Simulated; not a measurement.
Consider the formal loss of a carbene: `F[CH2][SnH2][Cl]` → `[CH]F` + `[Cl][SnH3]`.

Program: an electronic-structure code. Geometries: PBE0-D4/def2-TZVP. ΔE: electronic, gas phase. CCSD(T)/CBS adds triple-zeta CCSD(T) − MP2 to the extrapolated MP2 energy (def2 sets, frozen cores). This one scheme is used for every species. Functionals use def2-TZVPP. def2 core potentials past Kr. For Sn outer-core shells are correlated without core-valence functions, which leaves a few kJ/mol of doubt a bond. One conformer a species, not always the lowest.

```tsv
species	PBE0-D4 energy (Eh)
`F[CH2][SnH2][Cl]`	-814.65592
`[CH]F`	-138.31863
`[Cl][SnH3]`	-676.19002
```

Q: Work out ΔE.

A: ΔE = (-138.31863) + (-676.19002) − (-814.65592) = 0.14727 Eh = +386.7 kJ/mol. CCSD(T)/CBS gives +367.8 kJ/mol.

Largest T1 diagnostic among the species: 0.018.

From PBE to PBE0 (25 % exact exchange), in def2-TZVPP and without D4, ΔE moves by +4.5 kJ/mol. In def2-TZVPP, CCSD(T) changes the Hartree–Fock value by +47.0 kJ/mol (the triples alone add +3.8 kJ/mol) and MP2 changes it by +76.7 kJ/mol. The D4 term adds +10.1 kJ/mol with B3LYP and +5.5 kJ/mol with PBE0; it sums over pairs of atoms, weighted by their polarisabilities, and B3LYP, whose exchange is more repulsive, gets the larger term.

B3LYP here is the variant with VWN-RPA as its local correlation; programs differ in this.

Wall times of runs on species here (3 to 8 atoms): PBE0-D4/def2-TZVPP single point (3 runs), 0.71 to 2.4 s each on 2 to 4 threads; PBE0-D4/def2-TZVP vibrational analysis (2 runs), 5.5 to 15 s each on 2 threads. The processor was Arm Neoverse V1 (where recorded). Some hosts were shared with other jobs. The program was a development build.
